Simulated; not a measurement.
All-electron atom: Lr I in [Rn] 5f14 7s2 7p1.

All-electron calculation, Dirac Kohn-Sham, LDA (Slater exchange, Perdew-Wang correlation), spin-unpolarised, spherical densities, point nucleus; open shells fill j = l - 1/2 first. Program: a radial shooting solver on a logarithmic mesh with Libxc functionals.

Energy parts (eV):
total: -1027695.17
kinetic: 1366180.26
electron-nucleus: -2754438.86
Hartree: 376259.53
exchange-correlation: -15696.09

Orbitals (lengths in bohr, moments of r in powers of bohr; <r^-3> diverges for s and p1/2):
| orbital | occ. | eigenvalue (eV) | <r> | <1/r> | <r^2> | <r^-3> |
|---|---|---|---|---|---|---|
| 1s1/2 | 2 | -153738.5 | 0.01139 | 154.6 | 0.0001858 | - |
| 2s1/2 | 2 | -30034.65 | 0.04692 | 40.18 | 0.002686 | - |
| 2p1/2 | 2 | -29044.59 | 0.03732 | 39.94 | 0.001799 | - |
| 2p3/2 | 4 | -22205.54 | 0.04919 | 26.00 | 0.002954 | 53660 |
| 3s1/2 | 2 | -7841.756 | 0.1231 | 14.33 | 0.01754 | - |
| 3p1/2 | 2 | -7395.888 | 0.1149 | 14.18 | 0.01557 | - |
| 3p3/2 | 4 | -5773.807 | 0.1361 | 10.47 | 0.02158 | 14000 |
| 3d3/2 | 4 | -5108.223 | 0.1165 | 10.38 | 0.01595 | 2522 |
| 3d5/2 | 6 | -4804.880 | 0.1226 | 9.733 | 0.01751 | 1800 |
| 4s1/2 | 2 | -2123.419 | 0.2652 | 6.129 | 0.07964 | - |
| 4p1/2 | 2 | -1917.097 | 0.2620 | 6.001 | 0.07837 | - |
| 4p3/2 | 4 | -1470.669 | 0.3021 | 4.728 | 0.1037 | 3928 |
| 4d3/2 | 4 | -1155.898 | 0.2949 | 4.560 | 0.1001 | 680.9 |
| 4d5/2 | 6 | -1078.346 | 0.3061 | 4.331 | 0.1077 | 470.4 |
| 4f5/2 | 6 | -663.1617 | 0.2874 | 4.102 | 0.09578 | 123.8 |
| 4f7/2 | 8 | -641.2361 | 0.2927 | 4.017 | 0.09920 | 113.9 |
| 5s1/2 | 2 | -498.6875 | 0.5347 | 2.799 | 0.3200 | - |
| 5p1/2 | 2 | -412.2544 | 0.5493 | 2.680 | 0.3393 | - |
| 5p3/2 | 4 | -292.8974 | 0.6330 | 2.185 | 0.4502 | 1042 |
| 5d3/2 | 4 | -169.3501 | 0.6867 | 1.967 | 0.5359 | 156.5 |
| 5d5/2 | 6 | -151.9505 | 0.7148 | 1.872 | 0.5808 | 105.6 |
| 6s1/2 | 2 | -72.6876 | 1.173 | 1.160 | 1.539 | - |
| 6p1/2 | 2 | -46.4606 | 1.301 | 1.031 | 1.906 | - |
| 6p3/2 | 4 | -27.8762 | 1.588 | 0.8142 | 2.851 | 147.3 |
| 5f5/2 | 6 | -14.9200 | 0.9772 | 1.367 | 1.164 | 15.83 |
| 5f7/2 | 8 | -12.2615 | 1.013 | 1.321 | 1.260 | 14.01 |
| 7s1/2 | 2 | -6.3016 | 3.332 | 0.3782 | 12.59 | - |
| 7p1/2 | 1 | -2.4970 | 4.439 | 0.2819 | 22.71 | - |
| 7p3/2 | 0 | -1.4303 | 5.587 | 0.2222 | 35.97 | 8.297 |

The highest occupied level is 7p1/2 at -2.497 eV. Summed over all electrons, <r^2> = 95.48 bohr^2, which gives a Langevin (diamagnetic) susceptibility term of -75.6 x 10^-6 cm^3/mol. For comparison, the ionisation energy in NIST's Atomic Spectra Database is 4.96 eV (measured). In exact Kohn-Sham theory the highest level is minus the ionisation energy, but local and semilocal functionals leave it too shallow, through self-interaction and a potential that decays too fast; potentials with the right tail come closer. The density falls to 0.001 e/bohr^3 at r = 5.19 bohr.

Beside tabulated values, note that spin-unpolarised runs miss the spin-polarisation part of the exchange energy of open shells.

Run time: the run behind this took 0.27 s of wall time on one thread (processor not recorded).
